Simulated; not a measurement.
trans-[FeCl2(acac)2]- (C10H14Cl2FeO4⁻). Total charge -1; sextet. Geometry PBE-D4/def2-SVP; atoms count from 1.

```
atom   x (Å)   y (Å)   z (Å)
 Fe1   0.024  -0.022  -0.027
 Cl2  -1.231   0.681   1.820
 Cl3   1.273  -0.709  -1.877
  O4   1.021   1.798  -0.087
  C5   0.894   2.685  -0.984
  C6   1.957   3.774  -0.974
  C7  -0.128   2.738  -1.966
  C8  -1.193   1.808  -2.069
  C9  -2.238   2.010  -3.157
 O10  -1.372   0.794  -1.330
 H11   1.782   4.564  -1.729
 H12   2.003   4.230   0.036
 H13   2.945   3.304  -1.158
 H14  -0.108   3.575  -2.679
 H15  -2.083   2.933  -3.747
 H16  -3.247   2.029  -2.695
 H17  -2.214   1.132  -3.836
 O18  -0.975  -1.842   0.044
 C19  -0.883  -2.697   0.976
 C20  -1.973  -3.758   0.991
 C21   0.123  -2.737   1.974
 C22   1.205  -1.825   2.056
 C23   2.230  -2.001   3.167
 O24   1.413  -0.843   1.280
 H25  -1.822  -4.531   1.769
 H26  -2.949  -3.256   1.161
 H27  -2.031  -4.240  -0.006
 H28   0.075  -3.544   2.719
 H29   2.063  -2.911   3.776
 H30   2.190  -1.109   3.826
 H31   3.247  -2.029   2.727
```

Single mean-field runs in def2-TZVP are fitted with def2-universal-jkfit.

**Question.** Estimate the Mulliken populations of the heavy atoms from the PBE0/def2-TZVP orbitals of the program.

**Answer.** 
| atom | charge (e) | spin (α − β) | d electrons |
| --- | --- | --- | --- |
| Fe1 | 0.76 | 4.29 | 5.96 |
| Cl2 | -0.54 | 0.19 | – |
| Cl3 | -0.54 | 0.19 | – |
| O4 | -0.37 | 0.07 | – |
| C5 | 0.43 | 0.00 | – |
| C6 | -0.39 | 0.01 | – |
| C7 | -0.47 | 0.01 | – |
| C8 | 0.43 | 0.00 | – |
| C9 | -0.39 | 0.01 | – |
| O10 | -0.37 | 0.07 | – |
| O18 | -0.37 | 0.07 | – |
| C19 | 0.43 | 0.00 | – |
| C20 | -0.39 | 0.01 | – |
| C21 | -0.47 | 0.01 | – |
| C22 | 0.43 | 0.00 | – |
| C23 | -0.39 | 0.01 | – |
| O24 | -0.37 | 0.07 | – |
Mulliken values depend strongly on the basis.

**Question.** Where does the spin sit?

**Answer.** Summed by element: Fe 4.29, Cl 0.38, O 0.28, C 0.04, H 0.00, of 5 unpaired in all. Largest on single atoms: Fe1 4.29, Cl3 0.19, Cl2 0.19.

**Question.** And the Mayer bond orders between heavy atoms (over 0.3)?

**Answer.** Fe1–Cl2 0.79 (2.34 Å); Fe1–Cl3 0.80 (2.34 Å); Fe1–O4 0.46 (2.08 Å); Fe1–O10 0.46 (2.08 Å); Fe1–O18 0.46 (2.08 Å); Fe1–O24 0.46 (2.08 Å); O4–C5 1.50 (1.27 Å); C5–C6 0.97 (1.52 Å); C5–C7 1.35 (1.42 Å); C7–C8 1.35 (1.42 Å); C8–C9 0.97 (1.52 Å); C8–O10 1.50 (1.27 Å); O18–C19 1.49 (1.27 Å); C19–C20 0.97 (1.52 Å); C19–C21 1.35 (1.42 Å); C21–C22 1.35 (1.42 Å); C22–C23 0.97 (1.52 Å); C22–O24 1.49 (1.27 Å).
